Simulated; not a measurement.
Reactions of FH3O2Si, SMILES `O[SiH](O)F`.

Calculated with an electronic-structure code (gas phase, PBE0-D4/def2-TZVP geometries, no zero-point term in ΔE). CCSD(T)/CBS adds triple-zeta CCSD(T) − MP2 to the extrapolated MP2 energy (def2 sets, frozen cores). This one scheme is used for every species. DFT in def2-TZVPP. No spin–orbit coupling; open shells (•) take unrestricted orbitals. def2 core potentials past Kr. For Sb, W outer-core shells are correlated without core-valence functions, which leaves a few kJ/mol of doubt a bond. Scalar relativity is left out up to krypton. Each species was taken in one conformer, which may not be the lowest.

| reaction | CCSD(T)/CBS(def2) (eV) |
| --- | --- |
| `O[SiH](O)F` + `O[SiH](O)O` → `O[SiH](O)O[SiH](O)F` + H₂O | -0.23 |
| `O[SiH](O)F` + `CO[SiH2]N` → `CO[SiH2][Si](O)(O)F` + NH₃ | 0.87 |
| `O[SiH](O)F` + `C[SiH](O)O[SiH2]O` → `C[Si@H](O)O[Si@@H](O)F` + `O[SiH2]O` | -0.05 |
| `O[SiH](O)F` + H₂ → `O[SiH2]F` + H₂O | 1.05 |
| `O[SiH](O)F` + `[BH2][Zn][S][SiH3]` → `O[SiH](O)S[SiH3]` + `[BH2][Zn][F]` | 1.16 |
| `O[SiH](O)F` + `O[Si](O)(O)CF` → `O[SiH](F)[Si](O)(O)O` + `OCF` | ? |
| `O[SiH](O)F` + `C[O][W]([OH])([F])(=[S])[Cl]` → `CO[SiH](O)O` + `[OH][W]([F])([F])(=[S])[Cl]` | ? |
| `O[SiH](O)F` + `[CH3][SbH][CH2]S` → `C[Si](O)(O)F` + `S[CH2][SbH2]` | -0.24 |
| `O[SiH](O)F` + `[CH3]`• → `O[Si](O)F`• + CH₄ | ? |
| `O[SiH](O)F` + `CCC1CCCCC1` → `CC[SiH](O)F` + `OC1CCCCC1` | 1.64 |

(1) Fill in the missing values. (Estimate.)

Largest T1 diagnostic: 0.022, for `[OH][W]([F])([F])(=[S])[Cl]`.

## Answers

(1) Computed: `O[SiH](O)F` + `O[Si](O)(O)CF` → `O[SiH](F)[Si](O)(O)O` + `OCF`: +1.83 eV; `O[SiH](O)F` + `C[O][W]([OH])([F])(=[S])[Cl]` → `CO[SiH](O)O` + `[OH][W]([F])([F])(=[S])[Cl]`: +1.16 eV; `O[SiH](O)F` + `[CH3]`• → `O[Si](O)F`• + CH₄: -0.36 eV.

Wall times of runs on species here (2 to 24 atoms): PBE0-D4/def2-TZVPP single point (30 runs), 0.05 to 17 s each on 2 to 5 threads, plus one NVIDIA H100 GPU for 8 of the runs; PBE0-D4/def2-TZVP vibrational analysis (20 runs), 0.15 s to 5.5 min each on 2 to 4 threads, plus one NVIDIA H100 GPU for 2 of the runs. They ran on various AMD EPYC, Arm Neoverse and Intel Xeon processors (where recorded). Some hosts and some GPUs were shared with other jobs. The program was a development build.
